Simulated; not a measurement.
Program: an electronic-structure code. Geometries: PBE0-D4/def2-TZVP. ΔE: electronic, gas phase. CCSD(T)/CBS adds triple-zeta CCSD(T) − MP2 to the extrapolated MP2 energy (def2 sets, frozen cores). Functionals use def2-TZVPP. One conformer a species, not always the lowest.

Consider the redistribution: `C[SiH](C)[NH][AlH2]` + `P[SiH2]Cl` → `[AlH2][SiH2]Cl` + `C[SiH](C)NP`.

Task: Is it downhill or uphill in electronic energy at CCSD(T)/CBS, and by how much? (Best estimate.)

Result: Computed: Uphill: ΔE = +1.53 eV.

Task: What do these levels give: r2SCAN-D4, ωB97M-V, PBE, PBE0, SCS-MP2/def2-TZVPP, MP2/CBS(def2)? (Best estimate.)

Result: Computed: r2SCAN-D4 1.57, ωB97M-V 1.53, PBE 1.45, PBE0 1.45, SCS-MP2/def2-TZVPP 1.56, MP2/CBS(def2) 1.62 eV.

Largest T1 diagnostic among the species: 0.012.

In def2-TZVPP, CCSD(T) changes the Hartree–Fock value by +0.11 eV (the triples alone add +0.02 eV) and MP2 changes it by +0.20 eV.

Wall-clock times of runs on species here: PBE0-D4/def2-TZVP vibrational analysis (2 runs), 69 to 77 s each. They ran on 2 threads of Arm Neoverse V1. Shared hosts; development build.
